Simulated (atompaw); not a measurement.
**LDA (PW92) PAW (atompaw) dataset for Fr (Z = 87), scalar-relativistic all-electron reference.**

| Quantity | Value |
| --- | --- |
| Element | francium (Fr) |
| Generator | atompaw 4.2.0.5 |
| Type | PAW |
| Functional | LDA (PW92) |
| Relativity | scalar-relativistic |
| Frozen core | [Xe] 4f14 5d10 6s2 |
| Valence charge | 7 |
| Reference configuration | 6p6 6d0 7s1 7p0 |
| Partial waves | 7s (bound): rc 3.00 bohr; 7s channel at 1.3 Ry: rc 3.00 bohr; 6p (bound): rc 2.80 bohr; 7p (bound, empty): rc 3.00 bohr; 6d (bound, empty): rc 3.00 bohr; 6d channel at 2.4 Ry: rc 3.00 bohr |
| Local potential | vpsmatchnc scheme with l = 3 at 0 Ry, radius 2.15 bohr |
| Core correction | smooth core density matched at 2.50 bohr |
| Augmentation charge | besselshape compensation charge, radius 2.55 bohr; PAW radius 3.00 bohr; waves and projectors: custom polynom vanderbiltortho |

All-electron outer shells of the reference configuration (LDA (PW92), scalar-relativistic, ld1.x):

| shell | level (eV) | outermost node (bohr) | outermost maximum (bohr) |
| --- | --- | --- | --- |
| 5d | -57.70 | 0.47 | 0.91 |
| 6s | -28.70 | 0.88 | 1.58 |
| 6p | -12.34 | 1.01 | 1.93 |
| 7s | -2.33 | 2.12 | 4.52 |
| 7p | -0.65 | 2.80 | 6.83 |
| 6d | -0.31 | 1.29 | 4.36 |

(1) Estimate the cutoffs (Ry, on a coarse ladder) from which the occupation-weighted sum of valence levels, in a spherical-Bessel basis at the reference potential, stays within 10 and 1 mRy of its value at 400 Ry.

(2) What does a ghost test show?

(3) Is the overlap operator S = 1 + Σ q|β⟩⟨β| positive definite (Bessel basis up to 400 Ry)?

(4) Which valence shell sets the plane-wave cutoff?

## Answers

(1) 8 Ry and 10 Ry.

(2) Ghost states, extra bound levels that the all-electron valence spectrum of the same l lacks: s at -459.4 eV, p at -51.1 eV, s at -29.2 eV. A true bound ghost makes a file unfit for plane-wave use.

(3) Yes: its lowest eigenvalue is 0.11 (s channel).

(4) 6p: its level needs 8 Ry to come within 1 mRy, against 6 Ry for 7s.

The atompaw run behind this took 54 s of wall time on one thread (processor not recorded).
